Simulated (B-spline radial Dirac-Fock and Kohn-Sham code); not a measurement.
# X-ray emission lines of Bh

System: the free bohrium atom, 1s2 2s2 2p6 3s2 3p6 3d10 4s2 4p6 4d10 4f14 5s2 5p6 5d10 5f14 6s2 6p6 6d6 7s1 (an excited configuration).

These are calculated numbers from an atomic code on a B-spline grid; the model is Dirac-Fock energy differences between relaxed states, corrected for Breit and QED terms. A line energy is the difference of two single-hole energies; the list is a selection of electric-dipole transitions between resolved j subshells. Correlation energy is missing from these numbers.

```tsv
line	energy (keV)	wavelength (Å)
Kβ2'	167.091	0.074202
Kβ2''	166.529	0.074452
Kβ1	162.308	0.076388
Kβ3	160.312	0.077339
Kα1	144.386	0.085870
Kα2	136.103	0.091096
Lγ4	33.398	0.37123
Lγ6	32.501	0.38148
Lγ3	32.032	0.38706
Lγ2	31.470	0.39397
Lγ1	31.343	0.39557
Lγ5	30.195	0.41061
Lβ3	27.249	0.45500
Lβ1	26.939	0.46024
Lβ4	25.254	0.49095
Lβ5	24.240	0.51148
Lβ7	23.818	0.52054
Lη	23.725	0.52259
Lβ2	23.155	0.53544
Lβ15	23.060	0.53765
```
